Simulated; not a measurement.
Species: Rg. Configuration: [Rn] 5f14 6d10 7s1 (a chosen configuration; the ground configuration is not known). Calculated with a radial shooting solver on a logarithmic mesh with Libxc functionals: scalar-relativistic Kohn-Sham, LDA (Slater exchange, Perdew-Wang correlation), spin-polarised, spherical densities, finite nucleus; open shells are filled with parallel spins first (spin-orbit coupling, left out, can overturn this in heavy ions); Fermi nuclear charge, rms radius 6.05 fm (estimated from 0.836 A^(1/3) + 0.57 fm).

Normalised radial functions P(r) = r R(r), r in bohr:

r            6p up  6p down  6d down
0.0008759   0.0048   0.0048   0.0000
0.00145     0.0102   0.0102   0.0001
0.002381    0.0213   0.0213   0.0002
0.00391     0.0433   0.0434   0.0008
0.006472    0.0851   0.0852   0.0030
0.01063     0.1502   0.1504   0.0100
0.01745     0.2194   0.2196   0.0311
0.02889     0.2047   0.2050   0.0842
0.04744    -0.0213  -0.0214   0.1691
0.07853    -0.3063  -0.3067   0.1867
0.129      -0.0101  -0.0101  -0.0500
0.2118      0.4211   0.4216  -0.2695
0.3506     -0.3839  -0.3844   0.1667
0.5757     -0.2295  -0.2297   0.3208
0.9529      1.0350   1.0363  -0.4894
1.565       0.7257   0.7248  -0.8140
2.57        0.1291   0.1275  -0.4722
4.254       0.0048   0.0047  -0.1404
6.985       0.0000   0.0000  -0.0190
11.47       0.0000   0.0000  -0.0007

6p up: eigenvalue -56.493 eV, 4 radial nodes at r = 0.0459, 0.130, 0.291, 0.625 bohr, <r> = 1.20 bohr, 90 % of the charge inside 1.71 bohr. 6p down: eigenvalue -56.398 eV, 4 radial nodes at r = 0.0459, 0.130, 0.291, 0.625 bohr, <r> = 1.20 bohr, 90 % of the charge inside 1.71 bohr. 6d down: eigenvalue -6.430 eV, 3 radial nodes at r = 0.120, 0.306, 0.723 bohr, <r> = 1.86 bohr, 90 % of the charge inside 2.88 bohr.

Timing: the calculation behind this took 0.37 s (wall time) on one thread of Arm Neoverse V2. The host was shared with other jobs, which can slow a run.
